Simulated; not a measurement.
Reactions of FH₄SbSi (`F[SiH2][SbH2]`).

Program: an electronic-structure code. Geometries: PBE0-D4/def2-TZVP. ΔE: electronic, gas phase. CBS: MP2 limit from def2 TZ/QZ plus the TZ coupled-cluster correction, frozen cores. This one scheme is used for every species. DFT in def2-TZVPP. Elements past krypton have def2 core potentials. For Sb outer-core shells are correlated without core-valence functions, which leaves a few kJ/mol of doubt a bond. One conformer a species, not always the lowest.

| reaction | CCSD(T)/CBS(def2) (kJ/mol) |
| --- | --- |
| `F[SiH2][SbH2]` + `C[O][SbH][F]` → `[F][SbH][SbH2]` + `CO[SiH2]F` | -120 |
| `F[SiH2][SbH2]` + `CO[SiH2]N` → `CO[SiH2]N[SiH2]F` + `[SbH3]` | ? |
| `F[SiH2][SbH2]` + `CCN` → `CC[NH][SbH2]` + `F[SiH3]` | 43 |
| `F[SiH2][SbH2]` + `C[C@@H]1O[C@H]1C` → `C[C@H]1O[C@@H]1[SbH2]` + `C[SiH2]F` | 24 |
| `F[SiH2][SbH2]` + `NC([SiH3])S` → `[SiH3][CH](S)[SbH2]` + `N[SiH2]F` | -107 |
| `F[SiH2][SbH2]` + CH₃SH → `SC[SiH2][SbH2]` + H–F | ? |
| `F[SiH2][SbH2]` + `C[SiH](F)Cl` → `F[SiH2]F` + `C[SiH](Cl)[SbH2]` | -14 |
| `F[SiH2][SbH2]` + `BN` → `N[BH][SbH2]` + `F[SiH3]` | 21 |

(1) Fill in the missing values. (An estimate is asked.)

Largest T1 diagnostic: 0.015, for `[F][SbH][SbH2]`.

Results:

(1) The calculation gave: `F[SiH2][SbH2]` + `CO[SiH2]N` → `CO[SiH2]N[SiH2]F` + `[SbH3]`: -49.2 kJ/mol; `F[SiH2][SbH2]` + CH₃SH → `SC[SiH2][SbH2]` + H–F: +118.2 kJ/mol.

Wall-clock times of runs on species here (2 to 14 atoms): PBE0-D4/def2-TZVPP single point (24 runs), 0.15 to 4.7 s each on 2 to 4 threads, plus one NVIDIA H100 GPU for one of the runs; PBE0-D4/def2-TZVP vibrational analysis (17 runs), 1.2 s to 3.7 min each on 2 to 4 threads. They ran on various AMD EPYC, Arm Neoverse and Intel Xeon processors (where recorded). Some hosts and some GPUs were shared, and the program was a development build.
